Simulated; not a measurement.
Starting geometry of a relaxation: Ge3Se, start arrangement: tetrahedron, atoms in the order Ge-Ge-Se-Ge.

```xyz
4

Ge     0.0000     0.0000     1.4634
Ge     1.3908     0.0000    -0.4878
Se    -0.6954     1.2045    -0.4878
Ge    -0.6954    -1.2045    -0.4878
```
Charge 0, spin multiplicity 1.

Question: Does this structure survive relaxation with PBE0-D3(BJ)/def2-TZVP, restricted, and what comes out?

Answer: After 7 energy evaluations the energy has fallen by 39.1 kcal/mol and the atoms rearrange to a network that is three-dimensional, 5 bonds (2 Ge with 2 neighbours, 1 Ge with 3 neighbours, 1 Se with 3 neighbours), SMILES [Ge]1=[Ge]2[Ge]=[Se@]12. Against the start: No longer counted as bonds: Ge2–Ge4 (2.41 → 3.19 Å). The end point (Cs): minimum.

Final geometry:
```xyz
4

Ge     0.1459    -0.2526     1.4811
Ge     1.6291     0.3725    -0.3590
Se    -0.6378     1.1047    -0.7632
Ge    -1.1371    -1.2246    -0.3590
```

The multiplicity was held at 1; other spin states were not compared, and one may lie lower. Bonds are judged by distance (1.2 times the sum of covalent radii, 1.32 for bridging hydrogen, 1.5 where pieces are held stiffly; atoms across a flat four-ring of two O, N, S or halogen bridges, and doubly bridged s-block atoms, are not joined).
